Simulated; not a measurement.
Results of a calculation; reference values are marked as such.
Species: Lu. Configuration: [Xe] 4f14 5d1 6d2 (not the ground configuration). Level of theory: Dirac Kohn-Sham, B86b exchange with PBE correlation, spin-unpolarised, spherical densities, point nucleus; open shells fill j = l - 1/2 first (a radial shooting solver on a logarithmic mesh with Libxc functionals).

Spin-orbit splittings of the eigenvalues, e(l+1/2) - e(l-1/2), with zeta = 2 splitting/(2l+1) and mean radii in bohr:

shell,occ.,splitting (eV),zeta (eV),<r> j=l-1/2,<r> j=l+1/2
2p,6,1118,745.2,0.06740,0.07501
3p,6,238.4,159.0,0.2020,0.2162
3d,10,52.04,20.82,0.1898,0.1942
4p,6,54.23,36.15,0.4850,0.5176
4d,10,9.899,3.960,0.5409,0.5524
4f,14,1.523,0.4352,0.7147,0.7304
5p,6,6.883,4.589,1.314,1.425
5d,1,0.4456,0.1782,2.297,2.374
6d,2,0.03562,0.01425,8.191,8.298

Cost: the run behind this needed 0.21 s of wall time on one thread (processor not recorded).
